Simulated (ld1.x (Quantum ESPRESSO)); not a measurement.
Pseudopotential generation for Nb: ultrasoft, PBE, scalar-relativistic.

| Property | Result |
| --- | --- |
| Element | Nb |
| Generator | ld1.x (Quantum ESPRESSO) 7.5 |
| Type | ultrasoft |
| Functional | PBE |
| Relativity | scalar-relativistic |
| Frozen core | [Ar] 3d10 4s2 |
| Valence charge | 11 |
| Reference configuration | 4p6 4d4 5s1 5p0 |
| Partial waves | 5s (bound): rcut 2.40, rcutus 3.35 bohr; 5s channel at 0.85 Ry: rcut 2.40, rcutus 3.35 bohr; 4p (bound): rcut 1.80, rcutus 2.20 bohr; 5p (bound, empty): rcut 1.80, rcutus 2.20 bohr; 4d (bound): rcut 2.90, rcutus 3.10 bohr; 4d channel at 2.25 Ry: rcut 2.90, rcutus 3.10 bohr |
| Local potential | all-electron potential smoothed inside 1.75 bohr (lloc = -1) |
| Core correction | Bessel-smoothed model core inside 2.30 bohr |
| Augmentation charge | PSQ, inside the norm-conserving radii |

(1) What does a ghost test show?

(2) Is the overlap operator S = 1 + Σ q|β⟩⟨β| positive definite (Bessel basis up to 400 Ry)?

(3) Tests: 4p6 4d4 5s0 5p0; 4p6 4d3 5s0 5p0; 4p6 4d2 5s0 5p0; 4p6 4d5 5s0 5p0; 4p6 4d4 5s0 5p1; 4p6 4d3 5s1 5p1; 4p6 4d4 5s0.5 5p0. Which has the largest error in its energy relative to the reference configuration, and how large is it?

Results:

(1) Ghost state, extra bound levels that the all-electron valence spectrum of the same l lacks: s at -135.7 eV (p not tested). A true bound ghost makes a file unfit for plane-wave use.

(2) No: its lowest eigenvalue is -0.356, in the p channel, so the generalised eigenproblem breaks down once the basis is large enough.

(3) 4p6 4d2 5s0 5p0, with -127 meV (all-electron minus pseudo) on +45.40 eV.

Its overlap operator is not positive definite in a basis up to 400 Ry (lowest eigenvalue p -0.36), so the file is unfit for use: the generalised eigenproblem breaks down once the basis is large enough, and its test numbers describe a broken file.

The run behind this needed 1.6 s of wall time on one thread (processor not recorded).
